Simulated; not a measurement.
Values are calculated unless marked as measured or tabulated.
Valence configurations of Rf3+ (all share [Rn]). Code: a radial shooting solver on a logarithmic mesh with Libxc functionals. Model: scalar-relativistic Kohn-Sham, LDA (Slater exchange, Perdew-Wang correlation), spin-polarised, spherical densities, finite nucleus; open shells are filled with parallel spins first (spin-orbit coupling, left out, can overturn this in heavy ions); Fermi nuclear charge, rms radius 5.95 fm (estimated from 0.836 A^(1/3) + 0.57 fm). Energies are relative to 5f14 7s1; eigenvalues in eV for spin up.

valence	E (eV)	moment (Bohr magnetons)	e(5f)	e(6d)	e(7p)	e(7s)
5f14 7s1	0.000	1	-46.227	-	-	-28.811
5f14 6d0.5 7s0.5	0.651	1	-45.234	-26.897	-	-28.255
5f14 6d1	1.349	1	-44.244	-26.218	-	-
5f14 7p1	8.931	1	-48.014	-	-20.886	-
5f13.5 6d0.5 7s1	9.727	2	-49.224	-28.603	-	-29.472
5f13 7s2	20.817	1	-54.350	-	-	-30.481
5f13 7s1 7p1	29.673	3	-56.106	-	-22.330	-32.100
5f12 6d1 7s2	45.716	3	-60.516	-32.588	-	-31.670
5f11.5 6d1 7s2 7p0.5	65.378	4	-65.638	-34.957	-22.757	-33.246
5f11 6d2 7s2	73.944	5	-66.722	-34.545	-	-32.719

NIST lists [Rn] 5f14 7s1 as the ground configuration; this level of theory agrees among the configurations tried. The energies are those of spherical high-spin densities, not of single terms.

Cost: 10 timed runs behind this took 0.45 to 0.49 s of wall time each (median 0.47 s), on one thread (processor not recorded).
